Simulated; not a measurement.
Stepwise reaction of `[CH3][GeH]([CH3])[CH3]` with hydrogen chloride, as a gas-phase model of exchange steps in deposition or etching. ΔE in kJ/mol; ΔG adds harmonic PBE0-D4 terms to CCSD(T)/CBS, at 1 bar.

Calculated with an electronic-structure code (gas phase, PBE0-D4/def2-TZVP geometries, no zero-point term in ΔE). CBS: MP2 limit from def2 TZ/QZ plus the TZ coupled-cluster correction, frozen cores. This one scheme is used for every species. DFT in def2-TZVPP. B3LYP here is the variant with VWN-RPA as its local correlation; programs differ in this. For Ge outer-core shells are correlated without core-valence functions, which leaves a few kJ/mol of doubt a bond. Scalar relativity is left out up to krypton.

| step | reaction | PBE-D4 | B3LYP-D4 | ωB97M-V | CCSD(T)/CBS | ΔG(400 K) |
| --- | --- | --- | --- | --- | --- | --- |
| 1 | `[CH3][GeH]([CH3])[CH3]` + HCl → `[CH3][GeH]([CH3])[Cl]` + CH₄ | -107.3 | -112.7 | -109.4 | -105.2 | -98.6 |
| 2 | `[CH3][GeH]([CH3])[Cl]` + HCl → `[CH3][GeH]([Cl])[Cl]` + CH₄ | -91.6 | -95.4 | -91.8 | -87.0 | -77.0 |
| 3 | `[CH3][GeH]([Cl])[Cl]` + HCl → `[Cl][GeH]([Cl])[Cl]` + CH₄ | -73.3 | -76.1 | -72.5 | -67.3 | -53.9 |

Problem. By hand: ΔE of the 3 steps together at CCSD(T)/CBS.

Solution. (-105.2) + (-87.0) + (-67.3) = -259.5 kJ/mol, or -86.5 kJ/mol a step.

In ΔE each step is higher than the one before. All are downhill at CCSD(T)/CBS. ΔG lies between -98.6 and -53.9 kJ/mol a step. PBE-D4 differs from CCSD(T)/CBS by -6.0 to -2.1 kJ/mol a step. Isolated molecules leave out the surface, adducts and barriers. Largest T1 diagnostic: 0.009.

Wall times of runs on species here (2 to 14 atoms): PBE-D4/def2-TZVPP single point (6 runs), 0.25 to 4 s each; B3LYP-D4/def2-TZVPP single point (6 runs), 0.25 to 11 s each; PBE0-D4/def2-TZVP relaxation (6 runs), 0.65 to 28 s each; PBE0-D4/def2-TZVP vibrational analysis (6 runs), 1.5 s to 2.7 min each. They ran on 2 to 4 threads of various AMD EPYC, Arm Neoverse and Intel Xeon processors (where recorded). Some hosts were shared, and the program was a development build.
